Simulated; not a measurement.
The geometry has D4h symmetry (within 0.05 Å) and had no frequency check at the DFT level, so a distortion to lower symmetry isn't ruled out.

Species: closo-1,6-C2B4H6 (charge 0, multiplicity 1).

Level of theory: the program with PBE0-D3(BJ)/def2-SVP. No frequencies were computed at this level.

Input:
```yaml
crystal:
  periodic: [false, false, false]
  atoms:
    - { symbol: C, position_ang: [0.54227, 0.276983, -0.914254] }
    - { symbol: C, position_ang: [-0.541867, -0.277668, 0.914273] }
    - { symbol: B, position_ang: [-0.18967, 1.160251, 0.239303] }
    - { symbol: B, position_ang: [0.189181, -1.160184, -0.239304] }
    - { symbol: B, position_ang: [-1.025996, -0.03923, -0.620529] }
    - { symbol: B, position_ang: [1.025888, 0.040494, 0.620574] }
    - { symbol: H, position_ang: [1.074215, 0.548662, -1.810974] }
    - { symbol: H, position_ang: [-1.074007, -0.549106, 1.810943] }
    - { symbol: H, position_ang: [-0.37395, 2.284233, 0.471268] }
    - { symbol: H, position_ang: [0.373966, -2.28414, -0.470907] }
    - { symbol: H, position_ang: [-2.020206, -0.077725, -1.221518] }
    - { symbol: H, position_ang: [2.020278, 0.077529, 1.221325] }
basis:
  gaussian: { orbitals: def2-svp }
hamiltonian:
  xc: pbe0
  dispersion: d3bj
relax:
  max_steps: 150
```

Output:

```
Functional definition: PBE0
1308 factors; integrals over basis functions are off by at most 2.8e-4 eV
mean field evaluation 1: about -4861.1049 eV, gradient 4.9e1 eV
mean field evaluation 2: about -4857.6854 eV, gradient 6.3e1 eV
mean field evaluation 4: about -4867.7175 eV, gradient 1.9e0 eV
mean field evaluation 8: about -4867.8316 eV, gradient 4.1e-2 eV
mean field -4867.83159642 eV, -178.8895116336 hartree, gradient 8.3e-5 eV, S^2 0.000000; 0 other end points of the search recorded, 0 dependent functions left out
reference -4867.83162618 eV, -178.8895127273 hartree; 19, 19 occupied and 95, 95 virtual orbitals, 1308 factors
relax step   1: F+E_penalty+E_count = -4868.07648833 eV  Δ(F+E_penalty+E_count) = +0.000e0 eV  max|allowed force component| = 1.066e0 eV/Å  Δτ_max = 0.0000 Å  (25 SCF iters, accepted)
these checks for a lower state are left out or cut short: starts, cluster_reference, orbital_swaps, neighbouring_geometries, increment
1308 factors; integrals over basis functions are off by at most 2.8e-4 eV
mean field evaluation 16: about -4867.7842 eV, gradient 2.1e0 eV
mean field -4867.90151888 eV, -178.8920812367 hartree, gradient 5.5e-6 eV, S^2 0.000000; 0 other end points of the search recorded, 0 dependent functions left out
reference -4867.90154868 eV, -178.8920823318 hartree; 19, 19 occupied and 95, 95 virtual orbitals, 1308 factors
relax step   2: F+E_penalty+E_count = -4868.14559367 eV  Δ(F+E_penalty+E_count) = -6.911e-2 eV  max|allowed force component| = 1.918e-1 eV/Å  Δτ_max = 0.0296 Å  (30 SCF iters, accepted)
these checks for a lower state are left out or cut short: starts, cluster_reference, orbital_swaps, neighbouring_geometries, increment
1308 factors; integrals over basis functions are off by at most 2.8e-4 eV
mean field -4867.90526951 eV, -178.8922190697 hartree, gradient 5.5e-6 eV, S^2 0.000000; 0 other end points of the search recorded, 0 dependent functions left out
reference -4867.90529935 eV, -178.8922201665 hartree; 19, 19 occupied and 95, 95 virtual orbitals, 1308 factors
relax step   3: F+E_penalty+E_count = -4868.14907275 eV  Δ(F+E_penalty+E_count) = -3.479e-3 eV  max|allowed force component| = 7.434e-3 eV/Å  Δτ_max = 0.0082 Å  (30 SCF iters, accepted)
1308 factors; integrals over basis functions are off by at most 2.8e-4 eV
mean field evaluation 32: about -4860.9085 eV, gradient 5.0e1 eV
mean field -4867.90526951 eV, -178.8922190697 hartree, gradient 5.5e-6 eV, S^2 0.000000; 1 other end points of the search recorded, 0 dependent functions left out
reference -4867.90529935 eV, -178.8922201665 hartree; 19, 19 occupied and 95, 95 virtual orbitals, 1308 factors
Total energy: -4868.14910260 eV, -178.9011797705 hartree
Atom 0 at     0.533788     0.272735    -0.899974 Å, force     0.003449     0.003885    -0.006888 eV/Å
Atom 1 at    -0.533574    -0.273094     0.900006 Å, force    -0.006786     0.002303     0.006835 eV/Å
Atom 2 at    -0.191042     1.168451     0.241038 Å, force    -0.000135    -0.002026    -0.000102 eV/Å
Atom 3 at     0.190779    -1.168395    -0.241005 Å, force     0.002847     0.001979     0.000262 eV/Å
Atom 4 at    -1.033292    -0.039711    -0.624888 Å, force     0.001316    -0.001883     0.001601 eV/Å
Atom 5 at     1.033246     0.040357     0.624916 Å, force    -0.000575    -0.004578    -0.001702 eV/Å
Atom 6 at     1.070802     0.547259    -1.805454 Å, force     0.000177     0.000089    -0.000428 eV/Å
Atom 7 at    -1.070703    -0.547407     1.805481 Å, force     0.000228    -0.000811     0.000454 eV/Å
Atom 8 at    -0.379660     2.320756     0.478734 Å, force    -0.000894     0.007377     0.001464 eV/Å
Atom 9 at     0.379685    -2.320683    -0.478538 Å, force     0.000494    -0.007434    -0.001653 eV/Å
Atom 10 at    -2.052412    -0.079169    -1.241099 Å, force    -0.006408    -0.000139    -0.004031 eV/Å
Atom 11 at     2.052484     0.079001     1.240982 Å, force     0.006288     0.001238     0.004187 eV/Å
Dipole moment:     0.000050    -0.000101    -0.000002 e Å
```

Cost: very roughly 29 core-seconds.
